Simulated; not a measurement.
The gradient vanishes at this geometry of Sn2H4 (point group Cs).

```xyz
6

Sn    -0.1912     0.0000    -0.6478
Sn    -0.5023     0.0000     2.2271
H      1.4051     0.0000    -1.3109
H     -0.9946     1.3701    -1.3445
H     -0.9946    -1.3701    -1.3445
H      1.2776     0.0000     2.4204
```
Charge 0, spin multiplicity 1.

Q: Minimum or saddle, according to PBE/def2-TZVP with def2 ECPs, restricted as run?

A: First-order saddle, 83i cm⁻¹. Vibrational wavenumbers (cm⁻¹): 83i, 151, 245, 283, 489, 642, 698, 701, 1660, 1800, 1811, 1831. The lowest imaginary mode moves mainly H6, H4, H5. Stepping along it and relaxing lowers the energy by 0.26 kcal/mol: the network is kept, and the end is three-dimensional, 5 bonds (1 Sn with 2 neighbours, 1 Sn with 4 neighbours), SMILES [SnH][SnH3] (that point against this one: another conformation, H–Sn–Sn–H torsions 59/60/180° against 0/123°), and the point group is then Cs (minimum). Another start of this set ends 5.28 kcal/mol lower than the final point (three-dimensional, 7 bonds (2 H with 2 neighbours, 2 Sn with 4 neighbours); C2v). Spin–orbit coupling is left out, which matters for heavy atoms.
